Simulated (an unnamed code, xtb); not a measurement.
One start relaxed at several levels (xtb for GFN2-xTB, else the unnamed code in def2-TZVP with def2 ECPs; the unnamed code runs unrestricted): Hf(OH)4 (intended: bonds 4 Hf–O, 4 H–O; at the start the distance rule below also counts 4 Hf–H contacts to the hydroxyl hydrogens, which are not chemical bonds), all coordinates scaled by 0.88.

```xyz
9

Hf     0.1675    -0.0324    -0.0894
O     -0.0066     0.2948    -1.6923
H     -0.6695     0.7856    -1.8911
O      0.4515     1.3106     0.8156
H     -0.2478     1.5376     1.2401
O     -1.3441    -0.5305     0.3313
H     -1.5021    -1.3277     0.0794
O      1.2822    -1.1678     0.3348
H      1.8687    -0.8703     0.8715
```
Charge 0, spin multiplicity 3.

Bonds are judged by distance (1.2 times the sum of covalent radii, 1.32 for bridging hydrogen, 1.5 where pieces are held stiffly; atoms across a flat four-ring of two O, N, S or halogen bridges, and doubly bridged s-block atoms, are not joined).

The multiplicity alone is fixed; the levels may sit in different spatial states.

| level | first stationary point | lowering from it (kcal/mol) | final structure | point group | Hf–O bonds (Å) | O–H bonds (Å) | lowest mode (cm⁻¹) | rough cost (core-s, shared machine) |
|---|---|---|---|---|---|---|---|---|
| GFN2-xTB | minimum | 0.0 | same bonds | C2 | 1.899 to 1.911 | 0.964 to 0.966 | 55 | - |
| PBE | minimum | 0.0 | lost Hf–H, Hf–H, Hf–H, Hf–H (bonds: 4 Hf–O, 4 H–O) | C2 | 1.936 to 2.159 | 0.962 to 0.980 | 27 | 1000 |
| PBE0 | minimum | 0.0 | lost Hf–H, Hf–H, Hf–H, Hf–H (bonds: 4 Hf–O, 4 H–O) | C2 | (withheld) | (withheld) | 63 | 1000 |

**Question.** Estimate the withheld PBE0 entries.

**Answer.** 
- PBE0, Hf–O bonds (Å): 1.925 to 2.148
- PBE0, O–H bonds (Å): 0.951 to 0.967

Spin–orbit coupling is left out, which matters for heavy atoms. The multiplicity was held at 3; other spin states were not computed. This triplet is an excited state: Hf(OH)4 is a d⁰ compound with a closed-shell singlet ground state.
GFN2-xTB: This xTB method has no spin polarisation; the multiplicity only sets the occupations.
PBE: Another start of this set ends 1.81 kcal/mol lower at this level (same bonds; that end against this one: sorted bond angles differing by up to 15°; H–O–Hf–O torsions 7/8/17/37/38° against 64/65/67/71°; C1 against C2).
PBE: At the end point <S²> = 2.00.
PBE0: Another start of this set ends 1.47 kcal/mol lower at this level (same bonds; that end against this one: sorted bond angles differing by up to 10°; H–O–Hf–O torsions 16/70/136° against 67/71/145°; C2).
PBE0: At the end point <S²> = 2.01.
